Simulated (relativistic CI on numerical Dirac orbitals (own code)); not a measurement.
**Slater and spin-orbit integrals, Db XXXVIII**

Computed by Dirac-Coulomb-Breit CI, KLI orbitals optimised for each configuration, model QED (radiative potential, 1s self-energy scaled to tabulated hydrogen-like ionisation energies), unscaled Slater integrals (own radial code, finite nucleus).

Slater integrals F^k, G^k are unscaled and averaged over j, outside the closed core [Kr] 4d10 4f14; ζ comes from projecting the Hamiltonian with its Breit term on Σ l·s of the shell.

- 5s2 5p5 5d: ζ(5p) = 890890, F^2(5p,5d) = 185400, G^1(5p,5d) = 228670, G^3(5p,5d) = 146530, ζ(5d) = 91406 cm⁻¹; <r>(5p) = 0.5312, <r^2>(5p) = 0.3165, <r>(5d) = 0.5735, <r^2>(5d) = 0.37 (bohr units).
- 5s2 5p5 5f: ζ(5p) = 892060, F^2(5p,5f) = 176710, G^2(5p,5f) = 164080, G^4(5p,5f) = 115270, ζ(5f) = 16687 cm⁻¹; <r>(5p) = 0.5312, <r^2>(5p) = 0.3165, <r>(5f) = 0.601, <r^2>(5f) = 0.4097 (bohr units).
- 5s 5p6 5d: G^2(5s,5d) = 168860, ζ(5d) = 91317 cm⁻¹; <r>(5s) = 0.4861, <r^2>(5s) = 0.2638, <r>(5d) = 0.5733, <r^2>(5d) = 0.3698 (bohr units).

Averages of the first 10 configurations, taken without configuration mixing, which lowers the lowest level and can move excited configurations by several eV; other configurations of the list can lie among them:

| Configuration | Parity | States | Average energy above the lowest level (eV) |
| --- | --- | --- | --- |
| 5s2 5p6 | even | 1 | 0.1 |
| 5s2 5p5 5d | odd | 60 | 217.6 |
| 5s2 5p5 5f | even | 84 | 418.0 |
| 5s 5p6 5d | even | 20 | 433.7 |
| 5s2 5p5 5g | odd | 108 | 596.1 |
| 5s 5p6 5f | odd | 28 | 634.6 |
| 5s2 5p5 6s | odd | 12 | 475.5 |
| 5s 5p6 5g | even | 36 | 812.8 |
| 5p6 5d2 | even | 45 | 871.5 |
| 5p5 5d3 | odd | 720 | 1087.2 |

The run behind this took 2.2 s on one thread of Arm Neoverse N1. The host was shared with other jobs.
